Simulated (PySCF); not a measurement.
PySCF job for H₆PSi₂, SMILES [SiH3][P][SiH3], multiplicity 2, ωB97X/def2-TZVPD. The structure is a stationary point at B3LYP-D3(BJ)/def2-SVP. The isomer is the one that the SMILES or the coordinates give; other isomers of the formula were not compared.

```python
import numpy as np
from pyscf import gto, scf, dft, lo
from pyscf.data import radii
from pyscf.prop.polarizability import uks as pol

mol = gto.M(
    atom='''
    Si    1.67132761   -0.00085370    0.42862750
    P     0.00000000    0.00000000   -1.10922489
    Si   -1.67132761    0.00085370    0.42862750
    H     1.76117855    1.35063412    1.05921094
    H     2.96405130   -0.31051919   -0.24494039
    H     1.42587782   -1.00873834    1.50413114
    H    -1.42587782    1.00873835    1.50413113
    H    -2.96405129    0.31051918   -0.24494040
    H    -1.76117856   -1.35063412    1.05921094
    ''',
    basis='def2-TZVPD',
    charge=0,
    spin=1,
    max_memory=1600,
    verbose=4,
)
mf = dft.UKS(mol, xc='wb97x').density_fit(auxbasis='def2-universal-jkfit')
mf.grids.level = 3
mf.conv_tol = 1e-10
mf.max_cycle = 100
mf.kernel()
fine, coarse = mf.grids, dft.Grids(mol).set(level=1).build(with_non0tab=True)
for _ in range(3):  # follow internal instabilities
    mf.grids = coarse
    mo, _, stable, _ = mf.stability(return_status=True, nroots=4)
    mf.grids = fine
    if stable:
        break
    mf.kernel(mf.make_rdm1(mo, mf.mo_occ))
mf.analyze()

# [left out here: the lines that compute and print the populations, bond orders and multipoles]
```

Output:

```
PySCF version 2.14.0

[INPUT] verbose = 4
[INPUT] num. atoms = 9
[INPUT] num. electrons = 49
[INPUT] charge = 0
[INPUT] spin (= nelec alpha-beta = 2S) = 1
[INPUT] symmetry False subgroup None
[INPUT] Mole.unit = angstrom
[INPUT] Symbol           X                Y                Z      unit          X                Y                Z       unit  Magmom
[INPUT]  1 Si     1.671327610000  -0.000853700000   0.428627500000 AA    3.158351447324  -0.001613259193   0.809988584457 Bohr   0.0
[INPUT]  2 P      0.000000000000   0.000000000000  -1.109224890000 AA    0.000000000000   0.000000000000  -2.096131252651 Bohr   0.0
[INPUT]  3 Si    -1.671327610000   0.000853700000   0.428627500000 AA   -3.158351447324   0.001613259193   0.809988584457 Bohr   0.0
[INPUT]  4 H      1.761178550000   1.350634120000   1.059210940000 AA    3.328145115959   2.552328581293   2.001618584743 Bohr   0.0
[INPUT]  5 H      2.964051300000  -0.310519190000  -0.244940390000 AA    5.601245176161  -0.586796225522  -0.462870253944 Bohr   0.0
[INPUT]  6 H      1.425877820000  -1.008738340000   1.504131140000 AA    2.694518566892  -1.906239193948   2.842395910030 Bohr   0.0
[INPUT]  7 H     -1.425877820000   1.008738350000   1.504131130000 AA   -2.694518566892   1.906239212846   2.842395891133 Bohr   0.0
[INPUT]  8 H     -2.964051290000   0.310519180000  -0.244940400000 AA   -5.601245157264   0.586796206625  -0.462870272841 Bohr   0.0
[INPUT]  9 H     -1.761178560000  -1.350634120000   1.059210940000 AA   -3.328145134856  -2.552328581293   2.001618584743 Bohr   0.0

nuclear repulsion = 187.801566788457
number of shells = 75
number of NR pGTOs = 273
number of NR cGTOs = 183
basis = def2-TZVPD
ecp = {}


[settings echo left out]
init E= -923.555763366975
  alpha nocc = 25  HOMO = -0.221046727001672  LUMO = 0.0177184422944442
  beta  nocc = 24  HOMO = -0.293677282134226  LUMO = -0.221046727001672

WARN: HOMO -0.221046727001672 >= LUMO -0.221046727001672

cycle= 1 E= -923.900959408622  delta_E= -0.345  |g|= 0.175  |ddm|= 1.54
  alpha nocc = 25  HOMO = -0.344599626927685  LUMO = 0.0474205979845624
  beta  nocc = 24  HOMO = -0.363374181866071  LUMO = -0.0806138633348841
  HOMO = -0.344599626928  LUMO = -0.0806138633349  gap/eV = 7.18342
cycle= 2 E= -923.922610027915  delta_E= -0.0217  |g|= 0.0812  |ddm|= 0.245
  alpha nocc = 25  HOMO = -0.343771311801845  LUMO = 0.0591479994509552
  beta  nocc = 24  HOMO = -0.36035212487571  LUMO = -0.07057692860411
  HOMO = -0.343771311802  LUMO = -0.0705769286041  gap/eV = 7.43400
cycle= 3 E= -923.926439176123  delta_E= -0.00383  |g|= 0.0234  |ddm|= 0.0999
  alpha nocc = 25  HOMO = -0.343915787940826  LUMO = 0.0610238097447383
  beta  nocc = 24  HOMO = -0.358636848017648  LUMO = -0.0637643331006021
  HOMO = -0.343915787941  LUMO = -0.0637643331006  gap/eV = 7.62331
cycle= 4 E= -923.92715269774  delta_E= -0.000714  |g|= 0.00688  |ddm|= 0.0471
  alpha nocc = 25  HOMO = -0.345670621677629  LUMO = 0.0609173955035298
  beta  nocc = 24  HOMO = -0.35956433074724  LUMO = -0.063803153153474
  HOMO = -0.345670621678  LUMO = -0.0638031531535  gap/eV = 7.67000
cycle= 5 E= -923.927224282116  delta_E= -7.16e-05  |g|= 0.00212  |ddm|= 0.0146
  alpha nocc = 25  HOMO = -0.345742673708635  LUMO = 0.060868637471467
  beta  nocc = 24  HOMO = -0.359390538422344  LUMO = -0.0635558019210425
  HOMO = -0.345742673709  LUMO = -0.063555801921  gap/eV = 7.67870
cycle= 6 E= -923.927235590843  delta_E= -1.13e-05  |g|= 0.000719  |ddm|= 0.00633
  alpha nocc = 25  HOMO = -0.345973065715125  LUMO = 0.0608889173409001
  beta  nocc = 24  HOMO = -0.359554498234894  LUMO = -0.0636357879164891
  HOMO = -0.345973065715  LUMO = -0.0636357879165  gap/eV = 7.68279
cycle= 7 E= -923.927236666389  delta_E= -1.08e-06  |g|= 0.000249  |ddm|= 0.00177
  alpha nocc = 25  HOMO = -0.345917357821087  LUMO = 0.0609039966073691
  beta  nocc = 24  HOMO = -0.359502025440761  LUMO = -0.0635494856061225
  HOMO = -0.345917357821  LUMO = -0.0635494856061  gap/eV = 7.68362
cycle= 8 E= -923.92723681205  delta_E= -1.46e-07  |g|= 8.1e-05  |ddm|= 0.000727
  alpha nocc = 25  HOMO = -0.345938639195285  LUMO = 0.0608958925777943
  beta  nocc = 24  HOMO = -0.359525425371176  LUMO = -0.063579824833953
  HOMO = -0.345938639195  LUMO = -0.063579824834  gap/eV = 7.68337
cycle= 9 E= -923.927236827149  delta_E= -1.51e-08  |g|= 2.3e-05  |ddm|= 0.00024
  alpha nocc = 25  HOMO = -0.345929732852218  LUMO = 0.060899017029817
  beta  nocc = 24  HOMO = -0.359519455267264  LUMO = -0.0635734677158926
  HOMO = -0.345929732852  LUMO = -0.0635734677159  gap/eV = 7.68331
cycle= 10 E= -923.927236828294  delta_E= -1.14e-09  |g|= 7.01e-06  |ddm|= 7.04e-05
  alpha nocc = 25  HOMO = -0.345930134300316  LUMO = 0.0608985837786627
  beta  nocc = 24  HOMO = -0.359520087123403  LUMO = -0.063574303692489
  HOMO = -0.3459301343  LUMO = -0.0635743036925  gap/eV = 7.68329
cycle= 11 E= -923.927236828414  delta_E= -1.2e-10  |g|= 2.4e-06  |ddm|= 2.57e-05
[...]
pop of  1 P 3pz       0.69479 | 0.69337
pop of  1 P 4px       0.00295 | 0.00251
pop of  1 P 4py       0.00121 | 0.00044
pop of  1 P 4pz       0.00048 | 0.00053
pop of  1 P 5px       0.00012 | 0.00011
pop of  1 P 5py       0.00033 | 0.00003
pop of  1 P 5pz       0.00030 | 0.00026
pop of  1 P 6px       0.00018 | 0.00012
pop of  1 P 6py       0.00007 | 0.00003
pop of  1 P 6pz       0.00006 | 0.00006
pop of  1 P 3dxy      0.00002 | 0.00002
pop of  1 P 3dyz      0.00341 | 0.00023
pop of  1 P 3dz^2     0.00548 | 0.00410
pop of  1 P 3dxz      0.00881 | 0.00836
pop of  1 P 3dx2-y2    0.00205 | 0.00276
pop of  1 P 4dxy      0.00061 | 0.00051
pop of  1 P 4dyz      0.00014 | 0.00004
pop of  1 P 4dz^2     0.00051 | 0.00050
pop of  1 P 4dxz      0.00010 | 0.00012
pop of  1 P 4dx2-y2    0.00016 | 0.00021
pop of  1 P 5dxy      0.00019 | 0.00015
pop of  1 P 5dyz      0.00019 | 0.00001
pop of  1 P 5dz^2     0.00018 | 0.00017
pop of  1 P 5dxz      0.00006 | 0.00005
pop of  1 P 5dx2-y2    0.00006 | 0.00010
pop of  1 P 4f-3      0.00007 | 0.00001
pop of  1 P 4f-2      0.00000 | 0.00000
pop of  1 P 4f-1      0.00002 | 0.00002
pop of  1 P 4f+0      0.00003 | 0.00006
pop of  1 P 4f+1      0.00001 | 0.00003
pop of  1 P 4f+2      0.00031 | 0.00062
pop of  1 P 4f+3      0.00003 | 0.00025
pop of  2 Si 1s        0.99999 | 0.99999
pop of  2 Si 2s        0.99985 | 0.99985
pop of  2 Si 3s        0.54154 | 0.54653
pop of  2 Si 4s        0.00170 | 0.00173
pop of  2 Si 5s        0.00015 | 0.00015
pop of  2 Si 6s        0.00006 | 0.00007
pop of  2 Si 2px       0.99993 | 0.99993
pop of  2 Si 2py       0.99993 | 0.99993
pop of  2 Si 2pz       0.99993 | 0.99993
pop of  2 Si 3px       0.39901 | 0.40812
pop of  2 Si 3py       0.42229 | 0.43075
pop of  2 Si 3pz       0.39688 | 0.40590
pop of  2 Si 4px       0.00290 | 0.00300
pop of  2 Si 4py       0.00348 | 0.00306
pop of  2 Si 4pz       0.00389 | 0.00392
pop of  2 Si 5px       0.00024 | 0.00021
pop of  2 Si 5py       0.00032 | 0.00022
pop of  2 Si 5pz       0.00026 | 0.00025
pop of  2 Si 6px       0.00002 | 0.00002
pop of  2 Si 6py       0.00003 | 0.00002
pop of  2 Si 6pz       0.00002 | 0.00002
pop of  2 Si 3dxy      0.00247 | 0.00078
pop of  2 Si 3dyz      0.00547 | 0.00336
pop of  2 Si 3dz^2     0.00132 | 0.00152
pop of  2 Si 3dxz      0.00492 | 0.00499
pop of  2 Si 3dx2-y2    0.00481 | 0.00493
pop of  2 Si 4dxy      0.00021 | 0.00019
pop of  2 Si 4dyz      0.00095 | 0.00088
pop of  2 Si 4dz^2     0.00061 | 0.00056
pop of  2 Si 4dxz      0.00082 | 0.00087
pop of  2 Si 4dx2-y2    0.00118 | 0.00114
pop of  2 Si 5dxy      0.00013 | 0.00010
pop of  2 Si 5dyz      0.00027 | 0.00018
pop of  2 Si 5dz^2     0.00007 | 0.00005
pop of  2 Si 5dxz      0.00016 | 0.00017
pop of  2 Si 5dx2-y2    0.00017 | 0.00015
pop of  2 Si 4f-3      0.00013 | 0.00012
pop of  2 Si 4f-2      0.00016 | 0.00008
pop of  2 Si 4f-1      0.00012 | 0.00008
pop of  2 Si 4f+0      0.00006 | 0.00004
pop of  2 Si 4f+1      0.00018 | 0.00018
pop of  2 Si 4f+2      0.00087 | 0.00090
pop of  2 Si 4f+3      0.00011 | 0.00011
pop of  3 H 1s        0.55153 | 0.52554
pop of  3 H 2s        0.00130 | 0.00121
pop of  3 H 3s        0.00042 | 0.00023
pop of  3 H 2px       0.00031 | 0.00026
pop of  3 H 2py       0.00171 | 0.00149
pop of  3 H 2pz       0.00052 | 0.00057
pop of  3 H 3px       0.00043 | 0.00041
pop of  3 H 3py       0.00033 | 0.00027
pop of  3 H 3pz       0.00043 | 0.00035
pop of  4 H 1s        0.53827 | 0.53797
pop of  4 H 2s        0.00135 | 0.00135
pop of  4 H 3s        0.00023 | 0.00024
pop of  4 H 2px       0.00144 | 0.00143
pop of  4 H 2py       0.00034 | 0.00033
pop of  4 H 2pz       0.00059 | 0.00058
pop of  4 H 3px       0.00035 | 0.00036
pop of  4 H 3py       0.00044 | 0.00043
pop of  4 H 3pz       0.00050 | 0.00049
pop of  5 H 1s        0.54898 | 0.53311
pop of  5 H 2s        0.00129 | 0.00125
pop of  5 H 3s        0.00041 | 0.00028
pop of  5 H 2px       0.00028 | 0.00022
pop of  5 H 2py       0.00103 | 0.00098
pop of  5 H 2pz       0.00109 | 0.00111
pop of  5 H 3px       0.00047 | 0.00049
pop of  5 H 3py       0.00036 | 0.00031
pop of  5 H 3pz       0.00036 | 0.00027
pop of  6 H 1s        0.54898 | 0.53311
pop of  6 H 2s        0.00129 | 0.00125
pop of  6 H 3s        0.00041 | 0.00028
pop of  6 H 2px       0.00028 | 0.00022
pop of  6 H 2py       0.00103 | 0.00098
pop of  6 H 2pz       0.00109 | 0.00111
pop of  6 H 3px       0.00047 | 0.00049
pop of  6 H 3py       0.00036 | 0.00031
pop of  6 H 3pz       0.00036 | 0.00027
pop of  7 H 1s        0.53827 | 0.53797
pop of  7 H 2s        0.00135 | 0.00135
pop of  7 H 3s        0.00023 | 0.00024
pop of  7 H 2px       0.00144 | 0.00143
pop of  7 H 2py       0.00034 | 0.00033
pop of  7 H 2pz       0.00059 | 0.00058
pop of  7 H 3px       0.00035 | 0.00036
pop of  7 H 3py       0.00044 | 0.00043
pop of  7 H 3pz       0.00050 | 0.00049
pop of  8 H 1s        0.55153 | 0.52554
pop of  8 H 2s        0.00130 | 0.00121
pop of  8 H 3s        0.00042 | 0.00023
pop of  8 H 2px       0.00031 | 0.00026
pop of  8 H 2py       0.00171 | 0.00149
pop of  8 H 2pz       0.00052 | 0.00057
pop of  8 H 3px       0.00043 | 0.00041
pop of  8 H 3py       0.00033 | 0.00027
pop of  8 H 3pz       0.00043 | 0.00035
In total            25.00000 | 24.00000
 [note: PySCF takes these on meta-Lowdin orbitals]
 ** Mulliken atomic charges   ( Nelec_alpha | Nelec_beta ) **
charge of  0Si =      0.37740  (     6.79760      6.82500 )
charge of  1P =     -0.22221  (     8.09527      7.12694 )
charge of  2Si =      0.37740  (     6.79760      6.82500 )
charge of  3H =     -0.08733  (     0.55699      0.53034 )
charge of  4H =     -0.08667  (     0.54350      0.54317 )
charge of  5H =     -0.09230  (     0.55427      0.53802 )
charge of  6H =     -0.09230  (     0.55427      0.53802 )
charge of  7H =     -0.08667  (     0.54350      0.54317 )
charge of  8H =     -0.08733  (     0.55699      0.53034 )
Dipole moment(X, Y, Z, Debye): -0.00000,  0.00000,  0.61846
Mulliken charges [ 0.3635 -0.2121  0.3635 -0.0689 -0.1138 -0.0746 -0.0746 -0.1138 -0.0689] spin [-9.000e-04  9.424e-01 -9.000e-04  1.650e-02  2.100e-03  1.110e-02
  1.110e-02  2.100e-03  1.650e-02]
lowdin charges [ 0.2155  0.2604  0.2155 -0.1101 -0.1256 -0.11   -0.11   -0.1256 -0.1101] spin [ 0.091   0.7753  0.091   0.015  -0.0016  0.0079  0.0079 -0.0016  0.015 ]
meta_lowdin charges [ 0.3774 -0.2222  0.3774 -0.0873 -0.0867 -0.0923 -0.0923 -0.0867 -0.0873] spin [-2.740e-02  9.683e-01 -2.740e-02  2.670e-02  3.000e-04  1.630e-02
  1.630e-02  3.000e-04  2.670e-02]
bond order Si1-P2: Mayer 0.994, Wiberg (Lowdin) 1.489
bond order Si1-Si3: Mayer 0.015, Wiberg (Lowdin) 0.343
bond order P2-Si3: Mayer 0.994, Wiberg (Lowdin) 1.489
bond order Si1-H4: Mayer 0.959, Wiberg (Lowdin) 0.946
bond order P2-H4: Mayer 0.020, Wiberg (Lowdin) 0.139
bond order Si1-H5: Mayer 0.975, Wiberg (Lowdin) 0.971
bond order P2-H5: Mayer 0.008, Wiberg (Lowdin) 0.134
bond order H4-H5: Mayer 0.011, Wiberg (Lowdin) 0.120
bond order Si1-H6: Mayer 0.960, Wiberg (Lowdin) 0.942
bond order P2-H6: Mayer 0.022, Wiberg (Lowdin) 0.134
bond order H4-H6: Mayer 0.002, Wiberg (Lowdin) 0.115
bond order H5-H6: Mayer 0.012, Wiberg (Lowdin) 0.120
bond order P2-H7: Mayer 0.022, Wiberg (Lowdin) 0.134
bond order Si3-H7: Mayer 0.960, Wiberg (Lowdin) 0.942
bond order P2-H8: Mayer 0.008, Wiberg (Lowdin) 0.134
bond order Si3-H8: Mayer 0.975, Wiberg (Lowdin) 0.971
bond order H7-H8: Mayer 0.012, Wiberg (Lowdin) 0.120
bond order P2-H9: Mayer 0.020, Wiberg (Lowdin) 0.139
bond order Si3-H9: Mayer 0.959, Wiberg (Lowdin) 0.946
bond order H7-H9: Mayer 0.002, Wiberg (Lowdin) 0.115
bond order H8-H9: Mayer 0.011, Wiberg (Lowdin) 0.120
dipole / D [-0.      0.      0.6185] traceless quadrupole (Buckingham) / D A [[ 1.7737 -0.0064 -0.    ]
 [-0.0064  0.9044  0.    ]
 [-0.      0.     -2.6781]]
ESP charges [ 0.3497 -0.205   0.3497 -0.0788 -0.0781 -0.0903 -0.0903 -0.0781 -0.0788]
Isotropic polarizability 87.0813029778
Polarizability anisotropy 29.9581019019
```

Self-consistency was reached.

Cost: roughly 5 core-minutes.
